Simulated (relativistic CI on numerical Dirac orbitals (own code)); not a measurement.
## Slater and spin-orbit integrals, Md⁸³⁺

Calculated at this level of theory: Dirac-Coulomb-Breit CI, KLI orbitals optimised for each configuration, a model potential for QED, unscaled Slater integrals (own radial code, finite nucleus).

Slater integrals F^k, G^k are unscaled and averaged over j, outside the closed core [Ne]; ζ comes from projecting the Hamiltonian with its Breit term on Σ l·s of the shell.

- 3s²3p⁵3d: ζ(3p) = 8.8638e+06, F^2(3p,3d) = 784550, G^1(3p,3d) = 824380, G^3(3p,3d) = 551440, ζ(3d) = 1.0609e+06 cm⁻¹; <r>(3p) = 0.1237, <r^2>(3p) = 0.01792, <r>(3d) = 0.1128, <r^2>(3d) = 0.01469 (bohr units).
- 3s3p⁶3d: G^2(3s,3d) = 681140, ζ(3d) = 1.0647e+06 cm⁻¹; <r>(3s) = 0.121, <r^2>(3s) = 0.01689, <r>(3d) = 0.1128, <r^2>(3d) = 0.0147 (bohr units).
- 3s²3p⁵4s: ζ(3p) = 8.9146e+06, G^1(3p,4s) = 114480 cm⁻¹; <r>(3p) = 0.1234, <r^2>(3p) = 0.01782, <r>(4s) = 0.2303, <r^2>(4s) = 0.0601 (bohr units).

Averages of the first 10 configurations, taken without configuration mixing, which lowers the lowest level and can move excited configurations by several eV; other configurations of the list can lie among them:

| Configuration | Parity | States | Average energy above the lowest level (eV) |
| --- | --- | --- | --- |
| 3s²3p⁶ | even | 1 | 0.9 |
| 3s²3p⁵3d | odd | 60 | 1131.4 |
| 3s3p⁶3d | even | 20 | 2594.6 |
| 3s²3p⁵4s | odd | 12 | 5292.8 |
| 3s²3p⁵4p | even | 36 | 5863.2 |
| 3s²3p⁵4d | odd | 60 | 6326.9 |
| 3s²3p⁵4f | even | 84 | 6548.9 |
| 3s3p⁶4s | even | 4 | 6762.8 |
| 3p⁶3d² | even | 45 | 5206.0 |
| 3p⁵3d³ | odd | 720 | 6331.8 |

The calculation behind this took 1.1 s of wall time on one thread of Intel Xeon 6975P-C (Granite Rapids). The host was shared with other jobs.
